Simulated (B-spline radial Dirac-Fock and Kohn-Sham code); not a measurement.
The computed values come from a B-spline atomic structure program: relativistic Hartree-Fock (Dirac-Fock) wave functions, averaged over the configuration.

Q: This computed X-ray form factor belongs to an atom or ion in its tabulated ground configuration. Which?

| sin θ/λ (Å⁻¹) | f₀ |
| --- | --- |
| 0.04 | 53.968 |
| 0.05 | 53.950 |
| 0.07 | 53.902 |
| 0.13 | 53.664 |
| 0.16 | 53.492 |
| 0.34 | 51.759 |
| 0.49 | 49.496 |
| 0.87 | 41.558 |
| 1.85 | 22.091 |

A: Md⁴⁷⁺, with 54 electrons in [Kr] 4d10 4f8. f₀ tends to the number of electrons as s goes to zero, which the first rows give only roughly, and the rate of fall reflects the nuclear charge, 101.

Q: This computed X-ray form factor belongs to an atom or ion in its tabulated ground configuration. Which?

```
sin θ/λ (Å⁻¹)      f₀
         0.05  15.995
          0.4  15.694
         0.45  15.614
          0.7  15.094
            1  14.244
          1.4  12.864
          1.6  12.127
            3   7.792
            6   4.193
```

A: Os⁶⁰⁺, with 16 electrons in [Ne] 3s2 3p4. f₀ tends to the number of electrons as s goes to zero, which the first rows give only roughly, and the rate of fall reflects the nuclear charge, 76.

Q: This computed X-ray form factor belongs to an atom or ion in its tabulated ground configuration. Which?

```tsv
sin θ/λ (Å⁻¹)	f₀
0.05	44.778
0.3	38.152
0.6	26.658
0.8	21.430
1.4	14.077
1.6	12.288
3	5.444
4	4.175
6	2.320
```

A: Ba¹¹⁺, with 45 electrons in [Kr] 4d9. f₀ tends to the number of electrons as s goes to zero, which the first rows give only roughly, and the rate of fall reflects the nuclear charge, 56.

Q: This computed X-ray form factor belongs to an atom or ion in its tabulated ground configuration. Which?

```csv
sin θ/λ (Å⁻¹),f₀
0.04,9.992
0.07,9.976
0.09,9.960
0.15,9.888
0.3,9.563
0.39,9.277
0.63,8.260
3.48,1.275
4.43,1.033
```

A: Cr¹⁴⁺, with 10 electrons in [He] 2s2 2p6. f₀ tends to the number of electrons as s goes to zero, which the first rows give only roughly, and the rate of fall reflects the nuclear charge, 24.
